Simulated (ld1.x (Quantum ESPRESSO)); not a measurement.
# nobelium: excitation energies, all-electron against TM

* Element: nobelium
* Generator: ld1.x (Quantum ESPRESSO) 7.5
* Type: norm-conserving Troullier–Martins (Kleinman–Bylander form)
* Functional: LDA (PZ)
* Relativity: scalar-relativistic
* Frozen core: [Xe] 4f14 5d10
* Valence charge: 24
* Reference configuration: 5f13 6s2 6p6 6d1 7s2 7p0
* Partial waves: 6s (bound): rc 1.95 bohr; 6p (bound): rc 1.70 bohr; 6d (bound): rc 3.82 bohr; 5f (bound): rc 1.20 bohr
* Local potential: all-electron potential smoothed inside 1.60 bohr (lloc = -2)
* Core correction: a·sin(br)/r model core inside 1.25 bohr

Occupied shells without a wave of their own: 7s. They enter only through the test configuration that unscreens the potential, and ld1.x also counts them in the model core charge.

Energies are relative to the spin-unpolarised reference configuration 5f13 6s2 6p6 6d1 7s2 7p0; without spin polarisation the order of configurations can differ from experiment. Spin-polarised rows fill each open shell by Hund’s rule, majority spin first.

ld1.x takes every shell without a wave as core, so the model core holds the 7s electrons as well and exchange and correlation see them twice. This cancels in the reference configuration, but the file is broken for other ones, and its errors say nothing about a proper core correction.

```tsv
valence configuration	charge	ΔE all-electron (eV)	error AE − PS (meV)
5f14 6s2 6p6 6d0 7s2 7p0	0	-7.626	-152
5f14 6s2 6p6 6d0 7s1 7p0	+1	-0.458	-412
5f14 6s2 6p6 6d0 7s0 7p0	+2	12.751	-1101
5f14 6s2 6p6 6d0 7s0 7p2	0	0.198	-448
5f14 6s2 6p6 6d0 7s1 7p1	0	-3.932	-270
5f14 6s2 6p6 6d0.5 7s1.5 7p0	0	-5.664	-167
5f14 6s2 6p6 6d0 7s0 7p1	+1	4.452	-519
5f13 6s2 6p6 6d1 7s2 7p0 (spin-polarised)	0	-0.263	+67
5f14 6s2 6p6 6d0 7s1 7p0 (spin-polarised)	+1	-0.631	-473
```

Levels in the configuration 5f14 6s2 6p6 6d0 7s1 7p1:

```tsv
level	all-electron (eV)	pseudo (eV)
5f	-8.034	-7.959
6s	-66.440	-66.231
6p	-27.956	-27.973
7s	-5.646	-5.775
7p	-1.727	-1.711
```

These tests converged, but a pseudo level misses the all-electron one widely, so the file describes the atom poorly there or has found another state: 5f14 6s2 6p6 6d0 7s1 7p0: empty 7p by 3.7 eV; 5f14 6s2 6p6 6d0 7s0 7p0: empty 7p by 7.0 eV.

Time and hardware: the calculation behind this needed 3.6 s on one thread (processor not recorded).
